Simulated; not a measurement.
Reactions of FH5O2Si2, SMILES `O[Si](O)(F)[SiH3]`.

Calculated with an electronic-structure code (gas phase, PBE0-D4/def2-TZVP geometries, no zero-point term in ΔE). CCSD(T)/CBS is the MP2 limit (def2-TZVPP, def2-QZVPP) plus CCSD(T) − MP2 in def2-TZVPP, frozen cores. This one scheme is used for every species. DFT in def2-TZVPP. def2 core potentials past Kr. For As, Br, Cd, Ga, Ge, Se outer-core shells are correlated without core-valence functions, which leaves a few kJ/mol of doubt a bond. Scalar relativity is left out up to krypton. Each species was taken in one conformer, which may not be the lowest.

| reaction | B2PLYP (eV) | CCSD(T)/CBS(def2) (eV) |
| --- | --- | --- |
| `O[Si](O)(F)[SiH3]` + `C[CH2][Al]([F])[F]` → `O[Si](F)(F)[SiH3]` + `C[CH2][Al]([OH])[F]` | 0.04 | 0.05 |
| `O[Si](O)(F)[SiH3]` + `[CH3][Cd][Br]` → `C[Si](O)(F)[SiH3]` + `[OH][Cd][Br]` | 1.10 | 1.04 |
| `O[Si](O)(F)[SiH3]` + `NN` → `N[SiH3]` + `N[Si](O)(O)F` | -3.17 | -3.19 |
| `O[Si](O)(F)[SiH3]` + `C[SiH](N)[GeH2][NH2]` → `C[Si](O)(F)[SiH3]` + `[NH2][GeH2][SiH](N)O` | 0.10 | 0.11 |
| `O[Si](O)(F)[SiH3]` + `[SiH3][AsH2]` → `O[SiH](F)[SiH3]` + `O[AsH][SiH3]` | 1.67 | 1.73 |
| `O[Si](O)(F)[SiH3]` + `COB(S)Cl` → `CO[SiH2][Si](O)(O)F` + `SBCl` | 0.45 | 0.46 |
| `O[Si](O)(F)[SiH3]` + `CB(F)[SiH2]F` → `O[Si](O)(F)[SiH2]F` + `CB(F)[SiH3]` | 0.07 | 0.07 |
| `O[Si](O)(F)[SiH3]` + `C=C[O][GaH2]` → `C=C[SiH2][Si](O)(O)F` + `[OH][GaH2]` | -0.51 | -0.60 |
| `O[Si](O)(F)[SiH3]` + `SB(Cl)Cl` → `O[Si](F)([SiH3])Cl` + `OB(S)Cl` | -0.42 | -0.41 |
| `O[Si](O)(F)[SiH3]` + `C=C[Se][SiH2]O` → `C=C[Si](O)(O)F` + `O[SiH2][Se][SiH3]` | -1.22 | -1.28 |

Largest T1 diagnostic: 0.015, for `C=C[O][GaH2]`.

Wall times of runs on species here (4 to 15 atoms): PBE0-D4/def2-TZVPP single point (30 runs), 0.6 to 6 s each on 2 to 4 threads, plus one NVIDIA H100 GPU for 4 of the runs; PBE0-D4/def2-TZVP vibrational analysis (22 runs), 9 s to 5 min each on 2 to 4 threads, plus one NVIDIA H100 GPU for one of the runs. They ran on various AMD EPYC, Arm Neoverse and Intel Xeon processors (where recorded). Some hosts and some GPUs were shared, and the program was a development build.
